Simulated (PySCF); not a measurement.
Cost against size for one kind of job: PySCF 2.14.0, density-fitted response routines, GIAO PBE0/pcSseg-1 NMR shielding, non-relativistic, gas phase; work: shieldings, ring-centre shieldings, charges and field gradients. Hardware: Arm Neoverse N1, one thread, shared host. The host was shared with other jobs, so the times are rough. Peak memory is the resident size of the whole Python process, interpreter and libraries included.

```tsv
species (SMILES)	atoms	electrons	basis functions	SCF cycles	wall time	peak memory
C=CCC1=C(F)C1	14	52	154	14	32 s	0.67 GiB
C=C(C)[C@@H]1C=C1F	14	52	154	14	29 s	0.72 GiB
N#Cc1ccc[n+]([O-])c1	13	62	173	16	50 s	0.76 GiB
BC[C@@H]1[C@H](B)[C@H]1SC	20	68	203	13	75 s	0.94 GiB
B[C@@H]1[C@H](B)[C@]1(C)SC	20	68	203	13	78 s	1.0 GiB
CC[SiH2]C1=C[C@@H](C#N)C1	20	74	215	14	77 s	0.96 GiB
CCC#CC1=C(F)C=C[SiH2]1	19	80	222	15	?	?
CSC1CSB(C)SC1	20	94	229	14	94 s	1.1 GiB
[CH3][GeH2][C@@]1(F)C[C@H](F)CS1	19	106	234	12	98 s	1.1 GiB
C=[C]([GaH][O]C)c1ccco1	19	98	239	13	?	?
[H]/N=C/[C@@H](C[AsH2])c1ccco1	20	100	244	12	?	?
```

Q: Estimate the withheld figures.

A: `CCC#CC1=C(F)C=C[SiH2]1`: 93 s, 0.99 GiB; `C=[C]([GaH][O]C)c1ccco1`: 1.8 min, 1.1 GiB; `[H]/N=C/[C@@H](C[AsH2])c1ccco1`: 1.9 min, 1.1 GiB.
